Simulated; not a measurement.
The numbers below are computed, except where a source is named.
Species: Pm II. Configuration: [Xe] 4f5 6s1 (the NIST ground configuration). Code: a radial shooting solver on a logarithmic mesh with Libxc functionals. Model: Dirac Kohn-Sham, PBE, spin-unpolarised, spherical densities, point nucleus; open shells are shared between the two j in proportion to 2j + 1.

Spin-orbit splittings of the eigenvalues, e(l+1/2) - e(l-1/2), with zeta = 2 splitting/(2l+1) and mean radii in bohr:

shell,occ.,splitting (eV),zeta (eV),<r> j=l-1/2,<r> j=l+1/2
2p,6,560.3,373.5,0.08245,0.08897
3p,6,112.7,75.11,0.2498,0.2624
3d,10,24.41,9.765,0.2339,0.2378
4p,6,24.58,16.39,0.6081,0.6367
4d,10,4.368,1.747,0.6825,0.6927
4f,5,0.4713,0.1346,1.042,1.061
5p,6,3.275,2.183,1.626,1.719

Time and hardware: the calculation behind this took 0.18 s of wall time on one thread (processor not recorded).
